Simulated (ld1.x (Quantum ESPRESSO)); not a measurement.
## Pseudopotential generation for lanthanum (La): PAW, PBE, scalar-relativistic.

ld1.x (Quantum ESPRESSO) 7.5 input, shortened:

```
&input
   title='La', zed=57., rel=1, dft='PBE', iswitch=3,
   config='[Xe] 4f0 5d1 6s2 6p0'
 /
 &inputp
   pseudotype=3, lpaw=.true., tm=.true., lloc=-1, rcloc=1.55,
   nlcc=.true., new_core_ps=.true., rcore=1.00,
   which_augfun='PSQ', rmatch_augfun_nc=.true.
 /
8
5S  1  0   2.00   0.00  2.85  3.10  0.0
6S  2  0   2.00   0.00  2.85  3.10  0.0
5P  2  1   6.00   0.00  2.50  2.90  0.0
6P  3  1   0.00   0.00  2.50  2.90  0.0
4D  3  2  10.00   0.00  1.00  1.35  0.0
5D  4  2   1.00   0.00  1.00  1.35  0.0
4F  4  3   0.00   0.00  1.10  1.45  0.0
4F  4  3   0.00   0.05  1.10  1.45  0.0
 &test
   configts(1)='4d10 4f0 5s2 5p6 5d1 6s2 6p0'
 /
```

All-electron outer shells of the reference configuration (PBE, scalar-relativistic, ld1.x):

```csv
shell,level (eV),outermost node (bohr),outermost maximum (bohr)
4s,-266.46,0.34,0.61
4p,-200.00,0.34,0.63
4d,-103.85,0.32,0.68
5s,-38.92,0.77,1.41
5p,-22.40,0.83,1.58
4f,-4.35,–,0.75
6s,-3.68,1.86,3.84
5d,-3.09,0.95,2.21
6p,-1.35,2.21,4.93
```

Problem. Does the generator finish with these settings?

Solution. Yes, a potential is produced and its reference levels are reproduced.

Problem. Is the overlap operator S = 1 + Σ q|β⟩⟨β| positive definite (Bessel basis up to 400 Ry)?

Solution. No: its lowest eigenvalue is -0.223, in the p channel, so the generalised eigenproblem breaks down once the basis is large enough.

Its largest configuration-test error is +26 meV (4d10 4f0 5s2 5p6 5d1 6s0 6p0). Test run stopped at test 3 of 7 (negative rho).

The ghost test of this file was not conclusive. Its overlap operator is not positive definite in a basis up to 400 Ry (lowest eigenvalue s -0.07, p -0.22), so the file is unfit for use: the generalised eigenproblem breaks down once the basis is large enough, and its test numbers describe a broken file.

Cost: the run behind this took 3.7 s on one thread (processor not recorded).
